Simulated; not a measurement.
Worked example: the barrier

An elementary step of CH7BN2, singlet (CH₇BN₂ ([CH3][NH][BH][NH2]) → CH₅N ([CH3][NH2]) + BNH₂ ([BH][NH]) (still joined by a long B–N bond); bonds formed: N2–H5; bonds broken: N4–H5; bonds weakened to dative contacts: B1–N2). “Start” is the structure reached by relaxing down from the saddle towards the reactants; PBE0-D4/def2-TZVP structures. The saddle:

| atom | x (Å) | y (Å) | z (Å) |
| --- | --- | --- | --- |
| B1 | 0.4323 | -1.0977 | 0.2644 |
| N2 | -0.2481 | 0.2948 | 0.4819 |
| C3 | -1.0048 | 0.8887 | -0.6141 |
| N4 | 1.7265 | -0.6976 | 0.3437 |
| H5 | 1.0074 | 0.4434 | 0.5353 |
| H6 | -0.1718 | -2.1139 | 0.0831 |
| H7 | -0.7366 | 0.3944 | 1.3651 |
| H8 | -1.9334 | 0.3454 | -0.8103 |
| H9 | -1.2463 | 1.9316 | -0.3995 |
| H10 | -0.3933 | 0.8575 | -1.5174 |
| H11 | 2.5681 | -1.2466 | 0.2678 |

Program: an electronic-structure code. Basis: def2-TZVPP and def2-QZVPP. Cores are frozen in the correlated methods.

Energies in eV:

| quantity | saddle | start |
| --- | --- | --- |
| Hartree–Fock, triple zeta (X = 3) | -4777.24128 | -4780.38579 |
| Hartree–Fock, quadruple zeta (X = 4) | -4777.47554 | -4780.63210 |
| MP2 correlation, X = 3 | -19.94113 | -19.25667 |
| MP2 correlation, X = 4 | -21.25330 | -20.57010 |
| CCSD(T) correlation, X = 3 | -21.62534 | -20.99596 |

Question: Work out the barrier at the basis limit: extrapolate Hartree–Fock as E(X) = E∞ + A exp(−7.88 √X) and the MP2 correlation as E(X) = E∞ + B X^−2.97 (the exponents that Neese and Valeev fitted for def2-TZVPP and QZVPP), then add CCSD(T) − MP2 in triple zeta.

Answer: Each step is linear, so take the differences first (saddle − start): Hartree–Fock 3.14451 (X = 3) and 3.15656 (X = 4); MP2 correlation -0.68446 and -0.68320; CCSD(T) correlation -0.62938.
Two points give E∞ = E(4) + w [E(4) − E(3)], with w = 1/(exp(7.88 (2 − √3)) − 1) = 0.1377 for Hartree–Fock and w = 1/((4/3)^2.97 − 1) = 0.7407 for the correlation.
Hartree–Fock: 3.15656 + 0.1377 × 0.01205 = 3.1582 eV.
MP2 correlation: -0.68320 + 0.7407 × 0.00126 = -0.6823 eV.
CCSD(T) − MP2: -0.62938 − (-0.68446) = 0.0551 eV.
Sum: 3.1582 + (-0.6823) + 0.0551 = 2.5310 eV, or 58.37 kcal/mol. Plain CCSD(T) in triple zeta gives 2.5151 eV, so the larger basis shifts the result by 0.0159 eV.

No T1 diagnostic of these runs exceeds 0.015.

Labels in which every atom is bracketed show which atoms are joined, not bond orders.

For scale, one of the runs: CCSD(T)/def2-TZVPP, 222 basis functions, launched by `dft run in.yaml --threads 4 --pin off --events-out ev --progress --plain --max-ram 9574MiB`. Time: 58 s of wall clock on 4 CPU threads of an Arm Neoverse V1; the host was shared. Peak host memory: 3.7 GiB.
